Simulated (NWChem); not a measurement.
```
            SMILES   formula  geometry optimised at
-  ---------------  --------  ---------------------
A  Cl[Si](Cl)(Cl)C  CH3Cl3Si          PBE0/def2-SVP
B          C(#N)CC     C3H5N          PBE0/def2-SVP
C         C=C1CCC1      C5H8          PBE0/def2-SVP
D           C1OCC1     C3H6O          PBE0/def2-SVP
```

Rank by dipole moment, lowest first, as NWChem gives it at B3LYP/6-31G*. Flexible species stand in one conformer each, which need not be the lowest.

C (0.53 D), D (1.90 D), A (2.41 D), B (3.89 D)
